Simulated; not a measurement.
All-electron atom: the francium ion Fr15+ in [Xe] 4f14 5d4. All-electron calculation, Dirac Kohn-Sham, exchange-only PBE, spin-unpolarised, spherical densities, finite nucleus; open shells fill j = l - 1/2 first; Fermi nuclear charge, rms radius 5.6951 fm. Program: a radial shooting solver on a logarithmic mesh with Libxc functionals.

Normalised radial functions P(r) = r R(r) (large component), r in bohr:

```
   r/bohr * 5s1/2, o 5d3/2 (the largest magnitude, 1.42, reaches the edge; | marks zero, & curves that meet)
 0.001308                             o  *
 0.001487                             o  *
 0.001703                             o  *
 0.001952                             o   *
 0.002236                             o   *
 0.002562                             o   *
 0.002935                             o   *
 0.003362                             o    *
 0.003852                             o    *
 0.004413                             o    *
 0.005056                             o    *
 0.005793                             o    *
 0.006637                             o    *
 0.007543                             o    *
 0.008642                             o    *
 0.009901                             o   *
  0.01134                             o  *
    0.013                             o *
  0.01489                             |&
  0.01706                             *o
  0.01954                           * |o
  0.02239                          *  |o
  0.02565                        *    | o
  0.02939                       *     | o
  0.03367                      *      |  o
  0.03858                     *       |   o
  0.04384                     *       |    o
  0.05023                       *     |     o
  0.05755                         *   |      o
  0.06593                            *|       o
  0.07554                             | *      o
  0.08654                             |     *  o
  0.09915                             |        &
   0.1136                             |       o  *
   0.1301                             |     o    *
   0.1491                             |  o    *
   0.1708                            o| *
   0.1957                        o*   |
   0.2242                  * o        |
   0.2548              *  o           |
    0.292             *  o            |
   0.3345                 &           |
   0.3832                     o  *    |
   0.4391                           o |    *
    0.503                             |    o         *
   0.5763                             |            o         *
   0.6603                             |                  o       *
   0.7564                             |                      o   *
   0.8667                             |                      *o
   0.9929                             |                *    o
    1.138                             |          *      o
    1.293                             |     *      o
    1.481                             |  *     o
    1.697                             |*   o
    1.944                             * o
    2.228                             *o
    2.552                             &
    2.924                             &
```

5s1/2: eigenvalue -484.63 eV, 4 radial nodes at r = 0.0170, 0.0693, 0.179, 0.409 bohr, <r> = 0.729 bohr, 90 % of the charge inside 1.02 bohr. 5d3/2: eigenvalue -310.79 eV, 2 radial nodes at r = 0.165, 0.458 bohr, <r> = 0.903 bohr, 90 % of the charge inside 1.29 bohr.

The calculation behind this took 0.18 s (wall time) on one thread (processor not recorded).
